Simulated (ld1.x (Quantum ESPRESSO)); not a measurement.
# Cutoff test, Fr, TM

Fr, norm-conserving Troullier–Martins (Kleinman–Bylander form), made with ld1.x (Quantum ESPRESSO) 7.5 (LDA (PZ), scalar-relativistic). Core [Xe] 4f14 5d10, reference 6s2 6p6 6d0 7s0 7p1. Waves: 6s (bound): rc 1.90 bohr; 6p (bound): rc 3.70 bohr; 6d (bound, empty): rc 4.20 bohr. Local part: all-electron potential smoothed inside 3.40 bohr (lloc = -1). Core correction: none.

Occupied shells without a wave of their own: 7p. They enter only through the test configuration that unscreens the potential.

The pseudo-atom Hamiltonian at the reference potential is diagonalised in spherical Bessel functions j_l(qr) that vanish at 20 bohr, with q² up to the cutoff. All-electron valence levels (Ry): 6s -2.2188, 7s -0.2283, 6p -1.0129, 7p -0.0956, 6d -0.0827.

Problem. How do the lowest levels (Ry) of each channel move with the cutoff, and are there ghosts?

Solution.

```json
{"cutoff (Ry)": "8", "s #1": "-2.1170", "s #2": "-0.5462", "s #3": "-0.1127", "p #1": "-1.0127", "p #2": "-0.0974", "d #1": "-0.0826", "f #1": "0.0414", "f #2": "0.1531", "Σ f·Δε (mRy)": "204.7"}
{"cutoff (Ry)": "15", "s #1": "-2.1945", "s #2": "-0.8494", "s #3": "-0.1640", "p #1": "-1.0129", "p #2": "-0.0975", "d #1": "-0.0826", "f #1": "0.0414", "f #2": "0.1531", "Σ f·Δε (mRy)": "48.5"}
{"cutoff (Ry)": "25", "s #1": "-2.2020", "s #2": "-0.8688", "s #3": "-0.1664", "p #1": "-1.0129", "p #2": "-0.0975", "d #1": "-0.0826", "f #1": "0.0414", "f #2": "0.1531", "Σ f·Δε (mRy)": "33.6"}
{"cutoff (Ry)": "40", "s #1": "-2.2176", "s #2": "-0.9031", "s #3": "-0.1703", "p #1": "-1.0129", "p #2": "-0.0975", "d #1": "-0.0826", "f #1": "0.0414", "f #2": "0.1531", "Σ f·Δε (mRy)": "2.4"}
{"cutoff (Ry)": "55", "s #1": "-2.2180", "s #2": "-0.9040", "s #3": "-0.1704", "p #1": "-1.0129", "p #2": "-0.0975", "d #1": "-0.0826", "f #1": "0.0414", "f #2": "0.1531", "Σ f·Δε (mRy)": "1.5"}
{"cutoff (Ry)": "80", "s #1": "-2.2187", "s #2": "-0.9055", "s #3": "-0.1706", "p #1": "-1.0129", "p #2": "-0.0975", "d #1": "-0.0826", "f #1": "0.0414", "f #2": "0.1531", "Σ f·Δε (mRy)": "0.1"}
{"cutoff (Ry)": "400", "s #1": "-2.2188", "s #2": "-0.9056", "s #3": "-0.1706", "p #1": "-1.0129", "p #2": "-0.0975", "d #1": "-0.0826", "f #1": "0.0414", "f #2": "0.1531", "Σ f·Δε (mRy)": "0.0"}
```

Result: ghost state, extra bound levels that the all-electron valence spectrum of the same l lacks: s at -12.3 eV (a true bound ghost makes a file unfit for plane-wave use); 10 mRy is reached at 35 Ry and 1 mRy at 60 Ry.

6 of 9 tests not solved or not reliable.

Time and hardware: the calculation behind this took 5.1 s (wall time) on one thread (processor not recorded).
